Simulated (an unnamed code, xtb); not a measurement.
Two isomers of C5H7BF2S

Structure X is `FB(F)[C@@H]1CCC(=S)C1`, a singlet and structure Y is `C[C@]1(B(F)F)CC=CS1`, a singlet. Both are isolated molecules in the gas phase, relaxed with B3LYP-D3(BJ)/def2-SVP, each in the lowest conformer that the search found.

Problem. Estimate which is lower in electronic energy at CCSD(T)/def2-SVP + ΔMP2/def2-TZVPP, and by roughly how much.

Solution. The CCSD(T)/def2-SVP + ΔMP2/def2-TZVPP calculation puts structure X lower, by 4.56 kJ/mol.

Level by level:

```csv
level,geometry,E(Y) − E(X) (kJ/mol),departure from the last row (kJ/mol),"job, with rough time for the two"
GFN2-xTB,GFN2-xTB,+32.39,+27.83,optimisation
HF/STO-3G,GFN2-xTB,+1.74,−2.82,"single point, 1.2 s"
r2SCAN-D4/def2-SVP,GFN2-xTB,+12.31,+7.75,"single point, 7.2 s"
B3LYP-D3(BJ)/def2-SVP,B3LYP-D3(BJ)/def2-SVP,+8.61,+4.05,"optimisation, 3.4 min"
HF/def2-SVP,B3LYP-D3(BJ)/def2-SVP,+24.43,+19.87,part of the CCSD(T) run
MP2/def2-SVP,B3LYP-D3(BJ)/def2-SVP,+15.95,+11.38,part of the CCSD(T) run
CCSD(T)/def2-SVP,B3LYP-D3(BJ)/def2-SVP,+14.86,+10.29,single point
CCSD(T)/def2-SVP + ΔMP2/def2-TZVPP,B3LYP-D3(BJ)/def2-SVP,+4.56,,"single point, 5.2 min"
```

As drawn, Y has 1 C=C, 2 C–S in place of 2 C–C, 1 C=S.

HF/STO-3G finds them nearly level. The largest departure from CCSD(T)/def2-SVP + ΔMP2/def2-TZVPP is that of GFN2-xTB, 27.83 kJ/mol. The last row adds to CCSD(T) the change of the MP2 difference between the two basis sets, here −10.29 kJ/mol.

With thermal terms from frequencies at re-optimised GFN2-xTB minima (ideal gas, soft modes damped towards free rotors, one conformer each, 298.15 K, 1 atm): the zero-point term adds −5.96 kJ/mol; ΔH is +0.03 and ΔG −0.52 kJ/mol. In free energy the two are nearly level.

The correlated steps freeze 13 core orbitals. Run with the unnamed code, xtb 6.7.1; the last row on 2 threads of Intel(R) Xeon(R) Processor @ 2.70GHz on a shared host.
